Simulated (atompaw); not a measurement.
**arsenic (As): PAW (atompaw) pseudisation with PBE, scalar-relativistic reference atom.**

arsenic, PAW, made with atompaw 4.2.0.5 (PBE, scalar-relativistic). Core [Ar] 3d10, reference 4s2 4p3. Waves: 4s (bound): rc 1.30 bohr; 4s channel at 0.5 Ry: rc 1.30 bohr; 4p (bound): rc 1.65 bohr; 4p channel at 0.45 Ry: rc 1.65 bohr; 4d channel at 0.3 Ry: rc 1.55 bohr; 4d channel at 1.75 Ry: rc 1.55 bohr. Local part: ultrasoft scheme with l = 3 at 0 Ry, radius 1.60 bohr. Core correction: smooth core density matched at 1.20 bohr. Augmentation charge: besselshape compensation charge, radius 1.50 bohr; PAW radius 1.65 bohr; waves and projectors: custom polynom2 7 10 vanderbiltortho.

All-electron outer shells of the reference configuration (PBE, scalar-relativistic, ld1.x):

```csv
shell,level (eV),outermost node (bohr),outermost maximum (bohr)
3p,-133.68,0.22,0.52
3d,-40.65,–,0.47
4s,-14.49,0.73,1.61
4p,-5.19,0.78,2.00
```

Question: Estimate the cutoffs (Ry, on a coarse ladder) from which the occupation-weighted sum of valence levels, in a spherical-Bessel basis at the reference potential, stays within 10 and 1 mRy of its value at 400 Ry.

Answer: 18 Ry and 30 Ry.

Question: Does the potential have ghost states?

Answer: Ghost state, extra bound levels that the all-electron valence spectrum of the same l lacks: d at -27.2 eV. A true bound ghost makes a file unfit for plane-wave use.

Question: Is the overlap operator S = 1 + Σ q|β⟩⟨β| positive definite (Bessel basis up to 400 Ry)?

Answer: Yes: its lowest eigenvalue is 0.29 (s channel).

Question: Which valence shell sets the plane-wave cutoff?

Answer: 4s: its level needs 25 Ry to come within 1 mRy, against 8 Ry for 4p.

The atompaw run behind this took 13 s on one thread (processor not recorded).
